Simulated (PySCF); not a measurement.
B(H)2(F)(OH2) (BFH₄O), SMILES FB.O (of its parts, which are bonded in the computed structure), neutral, multiplicity 1.

Geometry optimised at r2SCAN-D4/def2-TZVP.

The numbers are results of r2SCAN-D4/def2-TZVP in PySCF, not measurements.

No scaling factor is applied to the harmonic values.

Problem. List the normal modes with their intensities. (The exact figures need the calculation; the answer reports its results.)

Solution. 
```csv
mode,ν (cm⁻¹),IR (km/mol),Raman (Å⁴/amu),depolarisation,moving atoms (share of kinetic energy)
1,148,53.7,0.9,0.75,H 92 %
2,302,2.6,1.4,0.48,"O 40 %, F 32 %, H 21 %"
3,406,216.9,0.2,0.74,"B 54 %, O 23 %, H 17 %"
4,624,2.2,0.3,0.75,H 98 %
5,683,94.9,0.8,0.71,"H 64 %, O 19 %, B 8 %"
6,976,0.1,7.9,0.75,H 94 %
7,1033,54.1,1.9,0.75,"H 66 %, B 27 %"
8,1057,81.7,3.4,0.58,"F 37 %, B 35 %, H 29 %"
9,1154,170.0,1.7,0.75,"H 85 %, B 12 %"
10,1262,129.5,3.6,0.63,"H 71 %, B 27 %"
11,1631,85.1,3.5,0.68,H 93 %
12,2496,124.7,146.6,0.07,H 96 %
13,2562,272.1,41.5,0.75,"H 88 %, B 12 %"
14,3718,39.5,86.5,0.06,H 96 %
15,3814,114.3,33.8,0.75,H 93 %
```
